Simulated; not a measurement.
Relaxed structures of C2H5NSi, closed shell (PBE0-D4/def2-TZVP; forces vanish, vibrations not checked; lower isomers may exist, and structures with a doubtful reference or unclear bonds are left out; Å). Program: an electronic-structure code. Basis: def2-TZVPP. Cores are frozen in the correlated methods.

Q: Rank them by CCSD(T) energy, lowest first, and give each one's height above the lowest. Links in brackets join atoms within 1.22 times the sum of their covalent radii (1.1 for two metals). (An estimate is asked for; the value comes from the calculation.)
A.
C₂H₅NSi (C=C=N[SiH3])
```
9
angstrom
C -0.1063 1.8091 -1.2271
C 0.2939 0.7114 -0.6364
N 0.7127 -0.2953 -0.1183
Si 0.0343 -1.4410 1.0004
H -0.6006 1.7585 -2.1871
H 0.0562 2.7683 -0.7560
H 0.0580 -2.7659 0.3384
H -1.3571 -1.0898 1.3902
H 0.9089 -1.4553 2.1958
```
B.
C₂H₅NSi (C#CN[SiH3])
```
9
angstrom
C -0.3373 1.2967 -1.6173
C 0.1181 0.7668 -0.6382
N 0.5851 0.1326 0.4422
Si -0.0424 -1.3924 1.0008
H -0.7315 1.7742 -2.4808
H 1.3366 0.5906 0.9338
H 0.1209 -2.4414 -0.0358
H -1.4817 -1.2778 1.3428
H 0.7572 -1.7195 2.2068
```
C.
C₂H₅NSi (C=[Si]=NC)
```
9
angstrom
C 0.0023 2.1669 -1.5293
C 0.0866 -1.6208 1.1033
N 0.1725 -0.4898 0.2656
Si -0.0475 0.7947 -0.5385
H -0.4734 2.1275 -2.5001
H 0.1818 3.1323 -1.0755
H 0.2452 -2.5399 0.5291
H -0.8842 -1.7027 1.6044
H 0.8608 -1.5881 1.8773
```
D.
C₂H₅NSi (CN=C=[SiH2])
```
9
angstrom
C 0.1101 -1.4533 0.9746
C -0.1724 0.6891 -0.4081
N -0.0233 -0.2832 0.2096
Si -0.7021 2.2671 -1.2780
H -0.2094 1.6992 -2.5941
H 0.5895 2.9314 -0.8446
H 0.3154 -2.2989 0.3161
H -0.8080 -1.6465 1.5338
H 0.9404 -1.3399 1.6736
```

A: The calculation gives: A (0.00 kcal/mol), B (16.89 kcal/mol), D (31.40 kcal/mol), C (43.55 kcal/mol). Heights count from the lowest.

No T1 diagnostic of these runs exceeds 0.017.

For scale, one of the runs: CCSD(T)/def2-TZVPP, 205 basis functions, launched by `dft run in.yaml --threads 2 --pin off --events-out ev --progress --plain --max-ram 4352MiB`. Hardware: 2 CPU threads of an Arm Neoverse V1, shared host. Wall time 74 s; peak host memory 2.6 GiB.
